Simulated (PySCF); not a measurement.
# How methods differ on the ionisation energy of Db⁸⁸⁺

Db⁸⁸⁺ [Ne] 3s2 3p5 (2P) → Db⁸⁹⁺ [Ne] 3s2 3p4 (3P), as a difference of total energies. Calculation: PySCF 2.14, in an uncontracted even-tempered set (16 s from 35 bohr⁻², ratio 2.5; 13 p from 45 bohr⁻², ratio 2.5; 4 d from 180 bohr⁻², ratio 2.7; 4 f from 260 bohr⁻², ratio 2.7); scalar relativity by spin-free X2C-1e. Correlated levels: outer shells: 1s2 frozen; virtual orbitals above 40 to 60 times the deepest correlated orbital energy dropped. The calculations carry no spin-orbit coupling.

```tsv
method	ionisation energy (eV)
UHF	14062.4
MP2 (outer shells)	14063.9
SCS-MP2 (outer shells)	14063.8
CCSD (outer shells)	14063.9
CCSD(T) (outer shells)	14063.9
```

Spin-orbit coupling is strong in these open shells (close to jj coupling). The scalar numbers leave it out and a first-order estimate fails, so it can dominate the gap to the real levels.

Breit and QED terms and the two-electron picture change are absent.

For comparison: 13500 ± 300 eV (theoretical estimate listed by NIST; NIST Atomic Spectra Database, ionization energies).
